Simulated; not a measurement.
Problem. These are the eigenvalues of the occupied orbitals of an atom or ion with whole-number occupations (Ry). All-electron calculation, scalar-relativistic Kohn-Sham, exchange-only LDA, spin-polarised, spherical densities, point nucleus. Program: a radial shooting solver on a logarithmic mesh with Libxc functionals.

| orbital | eigenvalue |
|---|---|
| 1s up | -7205.533 |
| 1s down | -7205.515 |
| 2s up | -1436.965 |
| 2s down | -1436.568 |
| 2p up | -1246.059 |
| 2p down | -1245.717 |
| 3s up | -466.6730 |
| 3s down | -466.3933 |
| 3p up | -412.2888 |
| 3p down | -411.9892 |
| 3d up | -360.6826 |
| 3d down | -360.3100 |
| 4s up | -211.1352 |
| 4s down | -210.1544 |
| 4p up | -191.2509 |
| 4p down | -190.2845 |
| 4d up | -170.9075 |

Which element is it, and in what charge state? The configuration may be excited. Open shells, if any, are filled with parallel spins first.

Solution. Z = 85, astatine, charge +45: At45+ in [Kr] 4d4. The list shows which subshells hold electrons but not how many an open one holds; the 1s level, -3602.8 hartree, gives Z - s = 84.9 by -(Z - s)^2/2, which with screening and relativity narrows Z to a few neighbours, and the depths of the outer levels then fix element, charge and occupations together.

Time and hardware: the run behind this took 0.22 s on one thread (processor not recorded).
